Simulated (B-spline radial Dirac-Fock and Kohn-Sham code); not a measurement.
## Auger decay of the N5 hole in Po

System: the Po atom, configuration 1s2 2s2 2p6 3s2 3p6 3d10 4s2 4p6 4d10 4f14 5s2 5p6 5d10 6s2 6p4.

Input file task.json (cfg lists n, l and occupation; rrms is the nuclear radius in fm):

```json
{"items": [{
  "Z": 84,
  "q": 0,
  "cfg": [[1, 0, 2], [2, 0, 2], [2, 1, 6], [3, 0, 2], [3, 1, 6], [3, 2, 10], [4, 0, 2], [4, 1, 6], [4, 2, 10], [4, 3, 14], [5, 0, 2], [5, 1, 6], [5, 2, 10], [6, 0, 2], [6, 1, 4]],
  "A": 209,
  "rrms": 5.5628,
  "do": ["binding", "quiet", "decay"],
  "holes": ["K", "L1", "L2", "L3", "M1", "M2", "M3", "M4", "M5", "N1", "N2", "N3", "N4", "N5", "N6", "N7"]
}]}
```

Command: `python xray_run.py task.json out`

Model: independent-particle radiative and Coulomb Auger rates from relativistic LDA hole-state orbitals, with Dirac-Fock energies. Program: a radial finite-basis atomic code. Kinetic energies are configuration averages from the vacuum level; the two-hole energies are estimated from single-hole states.

```
transition  kinetic energy (eV)  width (meV)  share (%)
   N5-N6N6                69.85         26.5        0.4
   N5-N6N7                74.77          645        9.9
   N5-N6O1                79.10         75.0        1.2
   N5-N7N7                81.41          661       10.2
   N5-N7O1                84.88          658       10.1
   N5-N6O2                130.0         48.1        0.7
   N5-N7O2                135.5          683       10.5
   N5-N6O3                    –         97.7        1.5
   N5-O1O3                    –         24.3        0.4
   N5-N7O3                    –          680       10.4
   N5-O2O3                    –         22.5        0.3
   N5-N6O4                233.6         37.3        0.6
   N5-O1O4                234.3         19.7        0.3
   N5-N6O5                237.2          579        8.9
   N5-O1O5                237.9         80.8        1.2
   N5-N7O4                239.2          566        8.7
   N5-N7O5                243.1         1060       16.2
   N5-N7P1                264.4         94.8        1.5
   N5-N7P2                276.6         47.8        0.7
   N5-N7P3                279.7         44.5        0.7
   N5-O2O5                287.6         56.7        0.9
   N5-O3O5                    –         76.9        1.2
   N5-O4O5                388.7         65.6        1.0
   N5-O5O5                392.4         72.8        1.1
```

A dash stands for an energy that rests on an unreliable hole state.

Coster-Kronig rates are the weakest part of this model and often come out 1.5 to 2.5 times too large. The listed channels hold 99 % of the non-radiative rate. Summed by principal shells, of 6.51 eV in all: NNO 68.8 %, NNN 20.5 %, NOO 7.1 %, NNP 3.2 %, NOP 0.4 %.

Values without a named source are computed, but for edge energies of neutral atoms, which are taken from tables.
